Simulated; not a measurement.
Basis sets compared for Cu(NCMe)(N(SiH3)2) (C2H9CuN2Si2). The state is a singlet with charge 0. Geometry r2SCAN-D4/def2-SVP. The program on 4 threads of Arm Neoverse V2 on a shared host; times are rough, and most runs start from earlier orbitals.

Cartesian coordinates in Å:
```
Cu 0.0086 -0.0120 -0.0370
N 0.2503 -0.5694 -1.7323
C 0.4051 -0.9306 -2.8289
C 0.5969 -1.3788 -4.1899
H 0.6695 -2.4769 -4.2246
H 1.5227 -0.9494 -4.6028
H -0.2502 -1.0599 -4.8166
N -0.2385 0.5515 1.6840
Si 1.1725 0.9478 2.5910
Si -1.8634 0.6444 2.2509
H 1.2092 2.3796 3.0518
H 2.4009 0.7340 1.7538
H 1.3439 0.1121 3.8301
H -2.1325 -0.2274 3.4471
H -2.8114 0.2021 1.1731
H -2.2836 2.0327 2.6503
```

Binding counts from free atoms (Cu doublet, N quartet, C triplet, H doublet, Si triplet) in the same basis, without a counterpoise term.

| level | functions | energy (Eh) | HOMO (eV) | LUMO (eV) | binding per atom (eV) | wall time |
| --- | --- | --- | --- | --- | --- | --- |
| PBE-D4/def2-SVP | 168 | -2409.3536 | -4.57 | -1.81 | 3.75 | 2.5 s |
| PBE0-D4/def2-SVP | 168 | -2409.4257 | -5.70 | -0.91 | 3.66 | 3.7 s |

**Question.** Estimate the rows for PBE-D4/def2-TZVP, PBE0-D4/def2-TZVP.

**Answer.** 
```csv
level,functions,energy (Eh),HOMO (eV),LUMO (eV),binding per atom (eV),wall time
PBE-D4/def2-TZVP,297,-2410.0277,-4.78,-1.98,3.72,4.9 s
PBE0-D4/def2-TZVP,297,-2410.0858,-5.88,-1.06,3.63,11 s
```
